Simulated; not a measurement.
Reaction (isomerisation): `CBCOC` → `CB(C)CO`

Computed with an electronic-structure code on PBE0-D4/def2-TZVP structures; ΔE is electronic, products minus reactants. CCSD(T)/CBS adds triple-zeta CCSD(T) − MP2 to the extrapolated MP2 energy (def2 sets, frozen cores). DFT in def2-TZVPP. One conformer a species, not always the lowest.

```json
{"species": "`CBCOC`", "ωB97M-V energy (Eh)": "-219.75522"}
{"species": "`CB(C)CO`", "ωB97M-V energy (Eh)": "-219.78731"}
```

Q: Work out ΔE.

A: ΔE = (-219.78731) − (-219.75522) = -0.03209 Eh = -20.1 kcal/mol. CCSD(T)/CBS gives -20.5 kcal/mol.

Largest T1 diagnostic among the species: 0.010.

In def2-TZVPP, CCSD(T) changes the Hartree–Fock value by −3.6 kcal/mol (the triples alone add −0.2 kcal/mol) and MP2 changes it by −4.6 kcal/mol.

Wall-clock times of runs on species here: CCSD(T)/def2-TZVPP single point (2 runs), 3.1 to 6.5 min each. They ran on 4 threads of Arm Neoverse N1 or Arm Neoverse V2. Shared hosts; development build.
